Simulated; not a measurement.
Species: Ar. Configuration: [Ar]. Method: scalar-relativistic Kohn-Sham, exchange-only PBE, spin-unpolarised, spherical densities, finite nucleus; Fermi nuclear charge, rms radius 3.4274 fm; computed with a radial shooting solver on a logarithmic mesh with Libxc functionals.

Unscreened Slater integrals over Kohn-Sham orbitals (cm^-1).

integral    value
F0(3p,3p)  119120
F2(3p,3p)   58361
F0(3p,3s)  128850
G1(3p,3s)   83650
F0(3p,2p)  165590
F2(3p,2p)   27020
G0(3p,2p)   10497
G2(3p,2p)   10566
F0(3p,2s)  163600
G1(3p,2s)  8025.5
F0(3s,3s)  140940
F0(3s,2p)  188850
G1(3s,2p)   13837
F0(3s,2s)  186970
G0(3s,2s)   11092
F0(2p,2p)  533870
F2(2p,2p)  248270
F0(2p,2s)  501360
G1(2p,2s)  295240
F0(2s,2s)  479920

Run time: the calculation behind this took 0.09 s on one thread (processor not recorded).
